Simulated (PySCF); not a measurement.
Species: C8H9F3.
Numbering: `[F:1][C:2]([F:3])=[C:4]([F:5])[C@@H:6]1[CH2:7][C@@H:8]2[CH2:9][CH2:10][C@H:11]12` (hydrogens: H12 on C6; H13, H14 on C7; H15 on C8; H16, H17 on C9; H18, H19 on C10; H20 on C11)

Cartesian coordinates in Å at the PBE0-D3(BJ)/def2-SVP level; atoms count from 1:
```
atom  x, y, z in Å
F1     3.7765    1.4311    0.4122
C2     2.9655    0.5077   -0.0375
F3     3.6037   -0.6038   -0.3279
C4     1.6492    0.6565   -0.1933
F5     1.1205    1.8453    0.1371
C6     0.7118   -0.3745   -0.6930
C7    -0.4480    0.0992   -1.6130
C8    -1.4734   -0.5887   -0.6914
C9    -2.0669    0.3157    0.4068
C10   -0.9180   -0.0840    1.3642
C11   -0.3262   -1.0036    0.2783
H12    1.3064   -1.1644   -1.1721
H13   -0.5623    1.1906   -1.6867
H14   -0.3897   -0.3122   -2.6304
H15   -2.1470   -1.3184   -1.1623
H16   -2.1284    1.3833    0.1450
H17   -3.0590   -0.0069    0.7549
H18   -0.2673    0.7310    1.7096
H19   -1.2613   -0.6409    2.2476
H20   -0.1233   -2.0446    0.5676
```

Computed with PBE0-D3(BJ)/def2-SVP geometry optimisation, gas phase (PySCF 2.14.0).

Masses are those of the commonest isotopes; rigid-rotor values at the optimised geometry. The values belong to one conformer with, in the numbering `[F:1][C:2]([F:3])=[C:4]([F:5])[C@@H:6]1[CH2:7][C@@H:8]2[CH2:9][CH2:10][C@H:11]12`, C2–C4–C6–C7 -142°.

Problem. What are A, B and C (cm⁻¹)?

Solution. Ia = 216.89, Ib = 750.62, Ic = 805.60 u·Å²; 505379 MHz·u·Å²/I gives 2330, 673.3 and 627.3 MHz, that is A = 0.07773, B = 0.02246, C = 0.02093 cm⁻¹.

Problem. Classify the top.

Solution. A near-prolate asymmetric top. Ray's parameter κ = (2B − A − C)/(A − C) = -0.946; −1 is the prolate and +1 the oblate limit.

Problem. Is it planar, by Δ = Ic − Ia − Ib?

Solution. Not planar: Δ = Ic − Ia − Ib = -161.91 u·Å². For a rigid frame Δ = −2 Σ m c², so Σ m c² = 80.95 u·Å² lies off the ab plane: 18.32 from hydrogen and 62.64 from heavier atoms. The atom farthest from that plane is 2.28 Å away.

Problem. Give the other two planar moments, Paa and Pbb, and the rms extents of the mass along the axes.

Solution. Paa = Σ m a² = (Ib + Ic − Ia)/2 = 669.67 and Pbb = Σ m b² = (Ia + Ic − Ib)/2 = 135.93 u·Å². With the mass M = 162.07 u, the rms extents √(P/M) along a, b and c are 2.03, 0.92, 0.71 Å.

Problem. Predict some low-J microwave lines.

Solution. The dipole components are |μa| = 1.37 D, |μb| = 1.14 D, |μc| = 0.10 D. The squared components, which scale the intensities, stand as 1.00 : 0.69 : 0.00 (a : b : c). Some of the stronger lines:

```
type  branch         J(Ka,Kc)    MHz  lower level (cm⁻¹)
   b       Q  3(1,2) ← 3(0,3)   1822               0.260
   a       R  2(1,2) ← 1(1,1)   2555               0.099
   a       R  2(0,2) ← 1(0,1)   2600               0.043
   a       R  3(1,3) ← 2(1,2)   3832               0.184
   a       R  3(2,1) ← 2(2,0)   3906               0.354
   a       R  4(1,3) ← 3(1,2)   5292               0.321
   b       Q  3(3,1) ← 3(2,2)   8400               0.484
   b       R  4(2,2) ← 3(1,3)  10394               0.312
   b       Q  4(4,1) ← 4(3,2)  11757               0.938
   b       R  3(3,0) ← 2(2,1)  12302               0.354
```

PBE0-D3(BJ)/def2-SVP frequencies: not computed here. No vibrational averaging or centrifugal distortion is included, and the geometry carries the error of its method.

The run took 2.3 min wall, 5.7 min CPU on 2 threads of an Intel Xeon Platinum 8259CL at 2.50 GHz, shared host with 96 logical CPUs at a one-minute load of 29, and the process peaked at 0.99 GiB of memory. This is the geometry optimisation.
